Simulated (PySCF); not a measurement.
Ga(PH3)Et3, C6H18GaP.
Cartesian coordinates in Å at the PBE0-D3(BJ)/def2-SVP level; atoms count from 1:
```xyz
26
C6H18GaP angstrom
Ga     0.0136   -0.0108   -0.6011
P     -0.0037    0.0160    2.0338
H     -1.0766    0.6362    2.7276
H      1.0557    0.6410    2.7443
H     -0.0061   -1.2081    2.7537
C      2.0020   -0.0476   -0.8123
C      2.6961   -1.2357   -0.1550
H      2.4249    0.9020   -0.4405
H      2.2064   -0.0491   -1.8985
H      3.7857   -1.2518   -0.3320
H      2.5587   -1.2381    0.9414
H      2.2968   -2.1963   -0.5194
C     -0.9517    1.7228   -0.8471
C     -0.2627    2.9342   -0.2280
H     -1.9798    1.6222   -0.4570
H     -1.0709    1.8751   -1.9352
H     -0.8052    3.8788   -0.4076
H     -0.1623    2.8361    0.8680
H      0.7583    3.0691   -0.6209
C     -1.0101   -1.7142   -0.8200
C     -2.4070   -1.7074   -0.2076
H     -0.4157   -2.5538   -0.4192
H     -1.0797   -1.9038   -1.9070
H     -2.9632   -2.6435   -0.3897
H     -2.3755   -1.5716    0.8884
H     -3.0238   -0.8844   -0.6041
```

Method used: PySCF 2.14.0, delta-SCF UKS SCAN, pcX-2 on the ionised atom, pcseg-1 elsewhere, spin-free X2C. Binding energies are ΔSCF values: E(core-ionised, relaxed orbitals) − E(ground state) at a fixed geometry, referred to the vacuum level.

Some binding energies are withheld.

| atom(s) | bonded to | level | binding energy (eV) |
| --- | --- | --- | --- |
| C6/C13/C20 | C, 2 H and Ga | C 1s | ? |
| C7/C14/C21 | C and 3 H | C 1s | 290.10 |
| P2 | 3 H and Ga | P 1s | 2151.11 |
| P2 | 3 H and Ga | P 2p3/2 | ? |

(1) What is the C 1s binding energy of C6/C13/C20?

(2) Fill in P 2p3/2 for P2.

Answers

(1) 288.99 eV (carbon bonded to C, Ga and 2 H). The other listed C 1s value is that of C7/C14/C21; the shift against it is -1.11 eV.

(2) 137.50 eV (phosphorus bonded to Ga and 3 H), with 2p1/2 at 138.39 eV.

Lowest listed C 1s: C6/C13/C20, bonded to C, 2 H and Ga. Highest, 1.11 eV above it: C7/C14/C21, bonded to C and 3 H.

Task: Which effective nuclear charge Zeff reproduces each element's mean 1s value in the hydrogen-like formula E = 13.606 eV × Zeff²?

Result: C (Z = 6): mean 289.5 eV, Zeff = 4.61, Z − Zeff = 1.39; P (Z = 15): mean 2151.1 eV, Zeff = 12.57, Z − Zeff = 2.43. Means run over the listed sites, weighted by atom count.

Atoms equivalent by their bonding share one computed value, that of the first of them. For 2p shells one spin-free hole was relaxed; a mean-field spin–orbit operator and the ground-state splitting of the three 2p orbitals were then diagonalised within the shell. The shell's mean is (2 × 2p3/2 + 2p1/2)/3, and the degeneracies 2j + 1 give areas of 2:1. 2p1/2 minus 2p3/2 (ligand field included): P 0.89 eV. No level of gallium is listed. One conformer (not necessarily the lowest) at the PBE0-D3(BJ)/def2-SVP geometry, without solvent, vibrations or thermal averaging.

The PySCF run behind this (26 atoms in its input) needed 2 min of wall time on 2 threads of Intel Xeon Platinum 8259CL, with a peak memory of 1.3 GiB. The host was shared with other jobs.
